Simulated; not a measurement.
Cm XVIII, configuration [Xe] 4f14 5d10 6s1. Method: scalar-relativistic Kohn-Sham, SCAN, spin-polarised, spherical densities, finite nucleus; open shells are filled with parallel spins first (spin-orbit coupling, left out, can overturn this in heavy ions); meta-GGA in the generalised Kohn-Sham scheme; Fermi nuclear charge, rms radius 5.8153 fm; computed with a radial shooting solver on a logarithmic mesh with Libxc functionals.

Radial electron density D(r) = 4 pi r^2 rho(r):

```
   r/bohr * D(r) (the largest magnitude, 191, reaches the edge; | marks zero)
0.0009127 |      *
 0.001046 |       *
 0.001208 |         *
 0.001384 |           *
 0.001598 |             *
 0.001831 |               *
 0.002114 |                  *
 0.002422 |                    *
 0.002797 |                       *
 0.003205 |                          *
 0.003672 |                             *
  0.00424 |                                *
 0.004858 |                                   *
  0.00561 |                                     *
 0.006428 |                                       *
 0.007423 |                                       *
 0.008505 |                                       *
 0.009822 |                                      *
  0.01125 |                                     *
    0.013 |                                    *
  0.01489 |                                  *
   0.0172 |                                  *
   0.0197 |                                    *
  0.02257 |                                       *
  0.02607 |                                            *
  0.02986 |                                                *
  0.03449 |                                                    *
  0.03951 |                                                      *
  0.04563 |                                                     *
  0.05228 |                                                 *
  0.06038 |                                             *
  0.06917 |                                           *
  0.07989 |                                            *
  0.09153 |                                                *
   0.1049 |                                                    *
   0.1211 |                                                   *
   0.1387 |                                              *
   0.1602 |                                      *
   0.1836 |                                 *
    0.212 |                                 *
   0.2429 |                                    *
   0.2805 |                                      *
   0.3214 |                                  *
   0.3712 |                          *
   0.4252 |                  *
   0.4911 |             *
   0.5626 |            *
   0.6446 |           *
   0.7444 |         *
   0.8529 |      *
    0.985 |   *
    1.128 | *
    1.303 |*
    1.493 *
    1.724 *
    1.976 *
    2.282 *
    2.614 *
```

D(r) has 4 maxima, at r = 0.00785, 0.0398, 0.112, 0.274 bohr, and minima at 0.0161, 0.0703, 0.196 bohr, inside which lie 1.83, 10.80, 30.12 electrons.

Cost: the calculation behind this needed 0.27 s (wall time) on one thread (processor not recorded).
